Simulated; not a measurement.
P7⁺. The state is a singlet with charge 1. Geometry PBE-D4/def2-SVP, basis def2-TZVP.

```tsv
atom	x (Å)	y (Å)	z (Å)
P1	-0.839	-2.123	1.155
P2	-0.005	-0.247	1.912
P3	-0.147	0.125	-1.966
P4	1.431	-0.306	-0.474
P5	-2.107	-0.484	1.351
P6	0.004	1.526	-0.258
P7	1.664	1.508	-1.720
```

```csv
run,HOMO (eV),LUMO (eV)
A,-11.78,-7.92
B,-13.61,-5.94
C,-10.95,-8.62
D,-11.16,-8.63
```

Another isomer (singlet) lies 0.79 eV lower at PBE0-D4/def2-TZVP; other spin states weren't run for this one.

**Question.** The runs used PBE, PBE0, r2SCAN, ωB97X-V. Estimate which is which.

**Answer.** A PBE0 (25 % exact exchange); B ωB97X-V (range-separated); C PBE (0 % exact exchange); D r2SCAN (0 % exact exchange). Exact exchange lowers occupied and raises empty levels; among semilocal functionals meta-GGAs tend to open the gap a little, and such runs are hard to tell apart. The gap grows from 2.33 eV (PBE) to 7.67 eV (ωB97X-V). The restricted singlet is unstable towards broken spin symmetry in Hartree–Fock (as tested in another run); at PBE0-D4/def2-TZVP, ωB97X-V/def2-TZVP, PBE-D4/def2-TZVP, r2SCAN-D4/def2-TZVP this wasn't settled.

Time and hardware: 4 timed runs behind this (inputs of 7 atoms) needed 3.7 to 13 s of wall time each, on 4 threads of Arm Neoverse V2. Of these: PBE-D4/def2-TZVP single point, 3.7 s; wB97X-V/def2-TZVP single point, 13 s. Each time covers all that its run computed. The hosts were shared, and the program was a development build.
